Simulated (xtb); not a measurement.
xtb input (GFN2-xTB):

```bash
xtb mol.xyz --gfn 2 --ohess tight --chrg 0 --uhf 1
```
mol.xyz:
```
7

C      1.49055212     0.00138142    -0.12506776
C      0.01580405     0.02414265     0.02196977
F     -0.53571065    -1.01727590    -0.70275192
F     -0.44770297    -0.12238158     1.30343695
F     -0.53779633     1.12479186    -0.51579881
H      1.98466700     0.96411511    -0.00058485
H      2.01244363    -0.96429739    -0.11654938
```

End of the output:

```
   ------------------------------------------------------------------------

         :::::::::::::::::::::::::::::::::::::::::::::::::::::
         ::                  THERMODYNAMIC                  ::
         :::::::::::::::::::::::::::::::::::::::::::::::::::::
         :: total free energy         -19.407556153443 Eh   ::
         ::.................................................::
         :: total energy              -19.413837528077 Eh   ::
         :: zero point energy           0.034997628511 Eh   ::
         :: G(RRHO) w/o ZPVE           -0.028716253878 Eh   ::
         :: G(RRHO) contrib.            0.006281374633 Eh   ::
         :::::::::::::::::::::::::::::::::::::::::::::::::::::

optimized geometry written to: xtbopt.xyz

           -------------------------------------------------
          | TOTAL ENERGY              -19.413837528077 Eh   |
          | TOTAL ENTHALPY            -19.372311234073 Eh   |
          | TOTAL FREE ENERGY         -19.407556153443 Eh   |
Note: The following floating-point exceptions are signalling: IEEE_UNDERFLOW_FLAG IEEE_DENORMAL
normal termination of xtb
          | GRADIENT NORM               0.000231803634 Eh/α |
          | HOMO-LUMO GAP              11.968121632030 eV   |
           -------------------------------------------------

------------------------------------------------------------------------
------------------------------------------------------------------------
 total:
 SCF:
 ANC optimizer:
 analytical hessian:
```
